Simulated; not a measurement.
A set of 12 reactions (ligand exchange), with CCSD(T)/CBS values in kJ/mol:

```tsv
reaction	ΔE
`F[SiH](F)N[SiH](Cl)Cl` + `C=C[SiH2]N` → `C=C[SiH2]N[SiH](Cl)Cl` + `N[SiH](F)F`	-11.2
`O[SiH]([SiH3])O[SiH3]` + `[OH][GaH][F]` → `[F][GaH][O][SiH3]` + `O[SiH](O)[SiH3]`	-2.4
`CO[SiH](C)S` + `N[SiH3]` → `C[SiH](S)N[SiH3]` + CH₃OH	34.5
`CNB(Cl)Cl` + `C[SeH]` → `C[Se]B(Cl)Cl` + CH₃NH₂	60.6
`F[SiH](F)/C=C\[SiH3]` + CH₃OH → `CO[SiH3]` + `C=C[SiH](F)F`	-97.3
`C[SiH](O)O[SiH3]` + `[OH][Ga]([F])[F]` → `[F][Ga]([F])[O][SiH3]` + `C[SiH](O)O`	8.3
`F[SiH2]N[SiH2]Cl` + `BNC` → `BN(C)[SiH2]Cl` + `N[SiH2]F`	17.1
`[SiH3]OBS` + `[OH][Sn][OH]` → `[OH][Sn][O][SiH3]` + `OBS`	-22.3
`NC([SiH3])S[SiH3]` + `NCBCl` → `[SiH3]NCBCl` + `NCS[SiH3]`	-36.2
`F[SiH](Cl)[GeH3]` + `BC(=C)O` → `BC(=C)[O][GeH3]` + `F[SiH2]Cl`	-8.3
`C[Si](C)(N)S` + HCl → `C[Si](C)(S)Cl` + NH₃	-51.9
`CO[CH2][AlH2]` + `N[Si]1(Cl)CO1` → `[AlH2][NH][Si]1(Cl)CO1` + `COC`	-128.3
```

Calculated with an electronic-structure code (gas phase, PBE0-D4/def2-TZVP geometries, no zero-point term in ΔE). CCSD(T)/CBS adds triple-zeta CCSD(T) − MP2 to the extrapolated MP2 energy (def2 sets, frozen cores). This one scheme is used for every species. Functionals use def2-TZVPP. B3LYP here is the variant with VWN-RPA as its local correlation; programs differ in this. Elements past krypton have def2 core potentials. For Ga, Ge, Se, Sn outer-core shells are correlated without core-valence functions, which leaves a few kJ/mol of doubt a bond. Scalar relativity is left out up to krypton. One conformer a species, not always the lowest.

Q: Give the mean, mean absolute and largest difference (level minus CCSD(T)/CBS, kJ/mol) for: PBE0-D4, B3LYP-D4, ωB97X-V, B2PLYP, PBE, r2SCAN, B3LYP, MP2/def2-TZVPP, SCS-MP2/def2-TZVPP, HF/def2-QZVPP, MP2/def2-QZVPP, SCS-MP2/def2-QZVPP, MP2/CBS(def2), CCSD/CBS(def2). (An estimate is asked.)

A: The calculation gave: 
| level | mean | mean absolute | largest |
| --- | --- | --- | --- |
| PBE0-D4 | 2.9 | 4.0 | 14.4 |
| B3LYP-D4 | 1.8 | 1.9 | 6.6 |
| ωB97X-V | 0.8 | 1.8 | 7.7 |
| B2PLYP | 0.1 | 3.0 | 6.3 |
| PBE | 4.8 | 5.8 | 19.9 |
| r2SCAN | 1.9 | 2.5 | 7.5 |
| B3LYP | 2.3 | 4.6 | 10.7 |
| MP2/def2-TZVPP | -2.7 | 2.8 | -11.0 |
| SCS-MP2/def2-TZVPP | -2.9 | 3.8 | -15.6 |
| HF/def2-QZVPP | -2.7 | 10.5 | -23.4 |
| MP2/def2-QZVPP | -2.3 | 2.4 | -8.1 |
| SCS-MP2/def2-QZVPP | -2.4 | 3.0 | -13.0 |
| MP2/CBS(def2) | -2.1 | 2.2 | -5.7 |
| CCSD/CBS(def2) | 0.0 | 1.4 | -4.2 |

The largest T1 diagnostic in the set is 0.018, for `[OH][Sn][OH]` (customary mark 0.02).

CCSD(T)/CBS is a level of theory with its own doubt, and the functionals carry their triple-zeta basis error, so these figures describe this set and don't rank the functionals.

Wall times of runs on species here (2 to 14 atoms): PBE0-D4/def2-TZVPP single point (47 runs), 0.2 to 15 s each on 2 to 4 threads, plus one NVIDIA H100 GPU for 7 of the runs; wB97X-V/def2-TZVPP single point (47 runs), 0.6 to 32 s each on 2 to 4 threads, plus one NVIDIA H100 GPU for 7 of the runs; CCSD(T)/def2-TZVPP single point (47 runs), 0.25 s to 15 min each on 2 to 4 threads, plus one NVIDIA H100 GPU for 11 of the runs; PBE0-D4/def2-TZVP vibrational analysis (35 runs), 1.5 s to 6.5 min each on 2 to 4 threads, plus one NVIDIA H100 GPU for 3 of the runs. They ran on various AMD EPYC, Arm Neoverse and Intel Xeon processors (where recorded). Some hosts and some GPUs were shared with other jobs. The program was a development build.
